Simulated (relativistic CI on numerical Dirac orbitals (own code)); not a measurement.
Energy levels of Rf CIV

These numbers are calculated, not measured: Dirac equation for one electron, model QED (radiative potential, 1s self-energy scaled to tabulated hydrogen-like ionisation energies) (own radial code, finite nucleus).

Configuration list: 1s, 2s, 2p, 3s, 3p, 3d, 4s, 4p, 4d, 4f, 5s, 5p, 5d, 5f, 5g, 6s, 6p, 6d. Levels of other configurations are missing.

The lowest level is 1s 2S_1/2, with 100 % of that term; Hund's rules for 1s give 2S with J = 1/2, in agreement.

```csv
No.,Configuration,Term,J,E (10³ cm⁻¹),%,Landé g,Lifetime (s)
1,1s,2S,1/2,0,100,1.542,
2,2p,2P°,1/2,1052513,100,0.544,1.29e-17
3,2s,2S,1/2,1053998,100,1.881,
4,2p,2P°,3/2,1120637,100,1.254,1.62e-17
5,3p,2P°,1/2,1269703,100,0.614,4.96e-17
6,3s,2S,1/2,1270139,100,1.951,4.23e-16
7,3d,2D,3/2,1289983,100,0.764,1.01e-16
8,3p,2P°,3/2,1290028,100,1.298,5.05e-17
9,3d,2D,5/2,1294681,100,1.167,1.26e-16
10,4p,2P°,1/2,1342532,100,0.638,1.23e-16
11,4s,2S,1/2,1342710,100,1.974,6.97e-16
12,4d,2D,3/2,1350934,100,0.779,2.26e-16
13,4p,2P°,3/2,1350952,100,1.314,1.16e-16
14,4f,2F°,5/2,1352934,100,0.838,5.54e-16
15,4d,2D,5/2,1352940,100,1.182,2.85e-16
16,4f,2F°,7/2,1353869,100,1.125,5.96e-16
17,5p,2P°,1/2,1374963,100,0.648,2.46e-16
18,5s,2S,1/2,1375051,100,1.985,1.18e-15
19,5d,2D,3/2,1379189,100,0.787,4.29e-16
20,5p,2P°,3/2,1379198,100,1.321,2.23e-16
21,5f,2F°,5/2,1380215,100,0.845,1.05e-15
22,5d,2D,5/2,1380218,100,1.188,5.43e-16
23,5g,2G,7/2,1380696,100,0.877,1.89e-15
24,5f,2F°,7/2,1380697,100,1.131,1.13e-15
25,5g,2G,9/2,1380977,100,1.100,1.96e-15
26,6p,2P°,1/2,1392074,100,0.654,4.33e-16
27,6s,2S,1/2,1392124,100,1.990,1.89e-15
28,6d,2D,3/2,1394485,100,0.791,7.29e-16
29,6p,2P°,3/2,1394490,100,1.325,3.82e-16
30,6d,2D,5/2,1395079,100,1.192,9.23e-16
```

Energies count from the lowest computed level; ° marks odd parity; lifetimes are radiative, by E1, M1, E2, M2 decay to levels of this space only; some are left blank where a channel outside the calculation adds to the decay or the decay crosses a small, uncertain gap.

A run of the calculation behind this took 1.5 s on one thread (processor not recorded).
